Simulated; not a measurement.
The numbers below are computed, except where a source is named.
Po XLII, configuration [Kr] 4d7.

Code: a radial shooting solver on a logarithmic mesh with Libxc functionals. Model: scalar-relativistic Kohn-Sham, LDA (Slater exchange, VWN5 correlation), spin-polarised, spherical densities, finite nucleus; open shells are filled with parallel spins first (spin-orbit coupling, left out, can overturn this in heavy ions); Fermi nuclear charge, rms radius 5.5628 fm.

Energy parts (eV):
total: -574899.05
kinetic: 657619.61
electron-nucleus: -1356287.82
Hartree: 132363.59
exchange-correlation: -8594.42

Orbitals (lengths in bohr, moments of r in powers of bohr; r(90%) holds 90 % of the orbital's charge):
orbital  occ.  eigenvalue (eV)      <r>  r(90%)
1s up       1        -94967.50  0.01555  0.0286
1s down     1        -94967.33  0.01555  0.0286
2s up       1        -18648.14  0.06543   0.102
2s down     1        -18644.45  0.06543   0.102
2p up       3        -16188.74  0.05969  0.0975
2p down     3        -16185.57  0.05968  0.0975
3s up       1        -5883.694   0.1677   0.246
3s down     1        -5881.214   0.1676   0.246
3p up       3        -5180.834   0.1695   0.253
3p down     3        -5178.195   0.1695   0.253
3d up       5        -4494.781   0.1534   0.237
3d down     5        -4491.426   0.1533   0.237
4s up       1        -2564.457   0.3438   0.487
4s down     1        -2556.479   0.3439   0.488
4p up       3        -2310.726   0.3583   0.512
4p down     3        -2302.900   0.3585   0.512
4d up       5        -2041.918   0.3582   0.522
4d down     2        -2034.058   0.3585   0.523

The highest occupied level is 4d down at -2034.1 eV. For comparison, the ionisation energy in NIST's Atomic Spectra Database is 2052 eV (theoretical). In exact Kohn-Sham theory the highest level is minus the ionisation energy; the functional's error, spin-orbit coupling or QED terms that a run lacks, the filling of open shells and the uncertainty of a tabulated value can all part the two. Spin moment in Bohr magnetons: 3. The electron density at the nucleus is 3.473e+06 e/bohr^3 (large components only). The density falls to 0.001 e/bohr^3 at r = 0.99 bohr. The spin density at the nucleus is -46.45 e/bohr^3 (1s -8.66, 2s -36.25, 3s -12.89, 4s 11.35).

Timing: the calculation behind this took 0.16 s (wall time) on one thread (processor not recorded).
